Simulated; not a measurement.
The same ligand exchange along the group Sc, Y.

Calculated with an electronic-structure code (gas phase, PBE0-D4/def2-TZVP geometries, no zero-point term in ΔE). CCSD(T)/CBS is the MP2 limit (def2-TZVPP, def2-QZVPP) plus CCSD(T) − MP2 in def2-TZVPP, frozen cores. This one scheme is used for every species. DFT in def2-TZVPP. Elements past krypton have def2 core potentials. For Sc, Y outer-core shells are correlated without core-valence functions, which leaves a few kJ/mol of doubt a bond. Scalar relativity is left out up to krypton.

```csv
reaction,ωB97M-V (kcal/mol),B97M-V (kcal/mol),ωB97X-V (kcal/mol),CCSD(T)/CBS(def2) (kcal/mol)
`[CH3][Sc]([F])[Cl]` + HCl → `[CH3][Sc]([Cl])[Cl]` + H–F,3.4,3.3,4.2,0.9
`[CH3][Y]([F])[Cl]` + HCl → `[CH3][Y]([Cl])[Cl]` + H–F,0.7,1.0,1.3,-1.0
```

Largest T1 diagnostic: 0.014, for `[CH3][Sc]([F])[Cl]`.

Wall times of runs on species here: PBE0-D4/def2-TZVP vibrational analysis (6 runs), 1.2 to 95 s each. They ran on 2 to 4 threads of AMD EPYC 7R13 or Arm Neoverse V2 (where recorded). Some shared hosts; development build.
